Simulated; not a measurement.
Consider the formal exchange of groups at a B–B bond: `BB(C)CC` + `FCC[SiH3]` → `BC(F)C[SiH3]` + `CBCC`.

Calculated with an electronic-structure code (gas phase, PBE0-D4/def2-TZVP geometries, no zero-point term in ΔE). CCSD(T)/CBS is the MP2 limit (def2-TZVPP, def2-QZVPP) plus CCSD(T) − MP2 in def2-TZVPP, frozen cores. Functionals use def2-TZVPP. Each species was taken in one conformer, which may not be the lowest.

| species | B2PLYP energy (Eh) |
| --- | --- |
| `BB(C)CC` | -169.88404 |
| `FCC[SiH3]` | -469.58010 |
| `BC(F)C[SiH3]` | -494.98239 |
| `CBCC` | -144.48520 |

Work out ΔE.

ΔE = (-494.98239) + (-144.48520) − (-169.88404) − (-469.58010) = -0.00345 Eh = -2.2 kcal/mol. CCSD(T)/CBS gives -2.2 kcal/mol.

Largest T1 diagnostic among the species: 0.012.

In def2-TZVPP, CCSD(T) changes the Hartree–Fock value by −1.6 kcal/mol (the triples alone add −0.5 kcal/mol) and MP2 changes it by −2.8 kcal/mol.

Wall times of runs on species here: CCSD(T)/def2-TZVPP single point (4 runs), 5.4 to 16 min each. They ran on 2 to 4 threads of Arm Neoverse V1 (where recorded). Some shared hosts; development build.
